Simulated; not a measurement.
Reactions of `[SiH3]O[SiH](Br)O[SiH3]`.

Computed with an electronic-structure code on PBE0-D4/def2-TZVP structures; ΔE is electronic, products minus reactants. CCSD(T)/CBS adds triple-zeta CCSD(T) − MP2 to the extrapolated MP2 energy (def2 sets, frozen cores). This one scheme is used for every species. DFT in def2-TZVPP. def2 core potentials past Kr. For Br, Ga, Ge, Se, Sn outer-core shells are correlated without core-valence functions, which leaves a few kJ/mol of doubt a bond. Scalar relativity is left out up to krypton. One conformer a species, not always the lowest.

```tsv
reaction	CCSD(T)/CBS(def2) (kcal/mol)
`[SiH3]O[SiH](Br)O[SiH3]` + `CCCO` → `CCCO[SiH3]` + `O[SiH](Br)O[SiH3]`	4.1
`[SiH3]O[SiH](Br)O[SiH3]` + `O[SiH](S)Cl` → `[SiH3]O[SiH](S)Cl` + `O[SiH](Br)O[SiH3]`	?
`[SiH3]O[SiH](Br)O[SiH3]` + `N[SiH2][SeH]` → `[SiH3]N[SiH2][SeH]` + `O[SiH](Br)O[SiH3]`	12.1
`[SiH3]O[SiH](Br)O[SiH3]` + `O[Si]1(Cl)CO1` → `[SiH3]O[Si]1(Cl)CO1` + `O[SiH](Br)O[SiH3]`	0.6
`[SiH3]O[SiH](Br)O[SiH3]` + `NB(N)O` → `NB(N)O[SiH3]` + `O[SiH](Br)O[SiH3]`	2.5
`[SiH3]O[SiH](Br)O[SiH3]` + `OB(F)F` → `O[SiH](Br)O[SiH3]` + `FB(F)O[SiH3]`	?
`[SiH3]O[SiH](Br)O[SiH3]` + `C[O][Zn][OH]` → `C[O][Zn][O][SiH3]` + `O[SiH](Br)O[SiH3]`	-0.4
`[SiH3]O[SiH](Br)O[SiH3]` + `C[NH][SnH2][SiH3]` → `[SiH3][NH][SnH2][SiH3]` + `CO[SiH](Br)O[SiH3]`	13.4
`[SiH3]O[SiH](Br)O[SiH3]` + `[CH3][GeH2][Cl]` → `[SiH3][GeH2][Cl]` + `CO[SiH](Br)O[SiH3]`	?
`[SiH3]O[SiH](Br)O[SiH3]` + `C=[N][GaH][CH3]` → `[CH3][GaH]/[N]=C\[SiH3]` + `O[SiH](Br)O[SiH3]`	27.4
```

Question: Fill in the missing values. (Estimate.)

Answer: the program gave: `[SiH3]O[SiH](Br)O[SiH3]` + `O[SiH](S)Cl` → `[SiH3]O[SiH](S)Cl` + `O[SiH](Br)O[SiH3]`: +0.7 kcal/mol; `[SiH3]O[SiH](Br)O[SiH3]` + `OB(F)F` → `O[SiH](Br)O[SiH3]` + `FB(F)O[SiH3]`: +4.5 kcal/mol; `[SiH3]O[SiH](Br)O[SiH3]` + `[CH3][GeH2][Cl]` → `[SiH3][GeH2][Cl]` + `CO[SiH](Br)O[SiH3]`: +43.8 kcal/mol.

Largest T1 diagnostic: 0.017, for `C[O][Zn][OH]`.

Wall times of runs on species here (5 to 15 atoms): PBE0-D4/def2-TZVPP single point (23 runs), 0.75 to 7 s each on 2 to 4 threads, plus one NVIDIA H100 GPU for 4 of the runs; CCSD(T)/def2-TZVPP single point (21 runs), 5.5 s to 12 min each on 2 to 4 threads, plus one NVIDIA H100 GPU for 3 of the runs. They ran on various AMD EPYC, Arm Neoverse and Intel Xeon processors (where recorded). Some hosts and some GPUs were shared with other jobs. The program was a development build.
